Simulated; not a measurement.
Wavefunction ladder for C$_{2}$H$_{2}$BrN, SMILES `NC#CBr`

```tsv
atom	x (Å)	y (Å)	z (Å)
N1	-0.796	-0.732	-0.584
C2	0.091	0.108	-0.028
C3	0.895	0.886	0.415
Br4	2.089	2.042	1.070
H5	-1.753	-0.599	-0.294
H6	-0.526	-1.704	-0.580
```

The species carries charge 0 and has multiplicity 1. Correlated methods include outer-core shells of Br, which these sets cover unevenly. Scalar relativity is left out up to krypton. The structure was optimised at the PBE0-D4/def2-TZVP level. It is one conformer, not always the lowest. Frozen core, restricted reference.

```
     basis      HF (Eh)  MP2 corr.  CCSD corr.       (T)  CCSD(T) total
  def2-SVP            ?          ?           ?  -0.02215              ?
def2-TZVPP  -2703.72921   -0.78377    -0.79524  -0.03582    -2704.56027
def2-QZVPP            ?   -1.13524           –         –              –
```

(1) Fill in the withheld values. (Estimate.)

Answers

(1) The program gave: def2-SVP HF (Eh): -2703.26150; def2-SVP MP2 corr.: -0.64484; def2-SVP CCSD corr.: -0.66120; def2-SVP CCSD(T) total: -2703.94485; def2-QZVPP HF (Eh): -2703.78418.

Wall-clock times of runs on this molecule (6 atoms): PBE0-D4/def2-SVP single point, 0.7 s; PBE0-D4/def2-TZVPP single point, 2.6 s; PBE0-D4/def2-TZVP relaxation, 16 s; PBE0-D4/def2-TZVP vibrational analysis, 46 s. They ran on 4 threads (processor not recorded). The program was a development build.
